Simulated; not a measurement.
Program: an electronic-structure code.

A structure relaxed at PBE0-D4/def2-TZVP, charge 0, multiplicity 1:

Cartesian coordinates in Å:
```
C 0.1595 0.0838 1.5279
C 0.5177 0.4522 0.3000
Si -0.2706 -0.2517 -1.2032
F -1.4574 -1.2090 -0.7540
F -0.9001 0.9091 -2.0879
H -0.6277 -0.6446 1.6974
H 0.6324 0.4956 2.4147
H 1.3135 1.1863 0.1859
H 0.6326 -1.0217 -2.0807
```

Give its formula and SMILES.

C2H4F2Si, `C=C[SiH](F)F`.

Summarise the bond lengths by kind.

1 × C–C 1.331 Å; 3 × C–H 1.086 to 1.089 Å; 1 × C–Si 1.838 Å; 2 × F–Si 1.589 to 1.590 Å; 1 × H–Si 1.476 Å.

Wall-clock times of runs on this molecule (9 atoms): PBE0-D4/def2-TZVP relaxation, 66 s; PBE0-D4/def2-TZVP vibrational analysis, 3.5 min. They ran on 2 threads (processor not recorded). The program was a development build.
